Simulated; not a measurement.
Harmonic frequencies (cm⁻¹) at PBE0-D4/def2-TZVP from the program: 63, 104, 186, 242, 291, 516, 583, 661, 714, 753, 797, 897, 939, 1063, 1128, 1220, 1248, 1315, 1457, 1519, 1764, 2185, 2231, 2975, 3041, 3071, 3096.

Each molecule was computed in one conformer, which needn't be the lowest.

Task: Which molecule is it?
A. `CN(C)[Si]F`
B. `C/C(F)=N/[SiH3]`
C. `C=N[SiH2]CF`
D. `C[C@@H]1N[Si@@H]1F`

Result: C.

Wall-clock times of runs on species here: PBE0-D4/def2-TZVP vibrational analysis (4 runs), 71 s to 2.4 min each. They ran on 4 threads of various AMD EPYC, Arm Neoverse and Intel Xeon processors. Shared hosts; development build.
